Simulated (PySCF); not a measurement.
**`CC1=C(C(=O)O)COC1=O`, C6H6O4**

Molfile (atoms numbered from 1):
```
C6H6O4
     RDKit          3D

 16 16  0  0  0  0  0  0  0  0999 V2000
   -1.2536    1.2244   -0.9332 C   0  0  0  0  0  0  0  0  0  0  0  0
   -0.7466    0.1140   -0.1026 C   0  0  0  0  0  0  0  0  0  0  0  0
    0.4956   -0.2771    0.2315 C   0  0  0  0  0  0  0  0  0  0  0  0
    1.8111    0.2771   -0.1157 C   0  0  0  0  0  0  0  0  0  0  0  0
    2.8534   -0.1758    0.2869 O   0  0  0  0  0  0  0  0  0  0  0  0
    1.7485    1.3380   -0.9289 O   0  0  0  0  0  0  0  0  0  0  0  0
    0.4076   -1.4942    1.1055 C   0  0  0  0  0  0  0  0  0  0  0  0
   -0.9713   -1.7583    1.2307 O   0  0  0  0  0  0  0  0  0  0  0  0
   -1.6923   -0.8450    0.5481 C   0  0  0  0  0  0  0  0  0  0  0  0
   -2.8886   -0.8379    0.5014 O   0  0  0  0  0  0  0  0  0  0  0  0
   -0.5842    2.0790   -0.8993 H   0  0  0  0  0  0  0  0  0  0  0  0
   -1.3315    0.8956   -1.9700 H   0  0  0  0  0  0  0  0  0  0  0  0
   -2.2518    1.4975   -0.5965 H   0  0  0  0  0  0  0  0  0  0  0  0
    2.6449    1.6542   -1.1266 H   0  0  0  0  0  0  0  0  0  0  0  0
    0.8411   -1.3233    2.0969 H   0  0  0  0  0  0  0  0  0  0  0  0
    0.9103   -2.3595    0.6604 H   0  0  0  0  0  0  0  0  0  0  0  0
  1  2  1  0
  2  3  2  0
  3  4  1  0
  4  5  2  0
  4  6  1  0
  3  7  1  0
  7  8  1  0
  8  9  1  0
  9 10  2  0
  9  2  1  0
  1 11  1  0
  1 12  1  0
  1 13  1  0
  6 14  1  0
  7 15  1  0
  7 16  1  0
M  END
```

The calculation used GIAO wB97X-D/pcSseg-1 magnetisability, rotational g tensor and spin-rotation constants, non-relativistic, gas phase in PySCF 2.14.0. Geometry: GFN2-xTB.

(1) What are the magnetisability and the molar susceptibility?

(2) Split it along the inertial axes a, b, c into diamagnetic and paramagnetic parts about the centre of mass, with the quadrupole moment.

(3) And the rotational g tensor?

Answers

(1) Isotropic -1175 × 10⁻³⁰ J/T², or -70.7 × 10⁻⁶ cm³/mol; principal values -1496, -1047, -981 × 10⁻³⁰ J/T², anisotropy 486 × 10⁻³⁰ J/T² (root of half the summed squared differences of the principal values). The susceptibility is in cgs units.

(2) 
| axis | χ (10⁻⁶ cm³/mol) | diamagnetic (10⁻⁶ cm³/mol) | paramagnetic (10⁻⁶ cm³/mol) | summed x² of all electrons (Å²) | quadrupole Θ (D Å) |
| --- | --- | --- | --- | --- | --- |
| a | -59.1 | -589.5 | 530.4 | 262.9 | -14.41 |
| b | -63.0 | -1177.5 | 1114.5 | 124.4 | +7.75 |
| c | -90.1 | -1643.1 | 1553.0 | 14.6 | +6.66 |

Anisotropies 2χaa − χbb − χcc = +34.9 and 2χbb − χaa − χcc = +23.2 × 10⁻⁶ cm³/mol. Θ is traceless in Buckingham's convention.

(3) 
```tsv
axis	rotational constant (GHz)	g	nuclear part	electronic part
a	2.5362	-0.0449	0.5871	-0.6320
b	1.0378	-0.0228	0.5205	-0.5434
c	0.7433	-0.0066	0.5356	-0.5423
```
Asymmetric top; isotopes 12C, 1H, 16O; no vibrational averaging.

Time and hardware: the PySCF run behind this (16 atoms in its input) took 44 s of wall time on one thread of Arm Neoverse V2, with a peak memory of 1 GiB. The host was shared with other jobs.
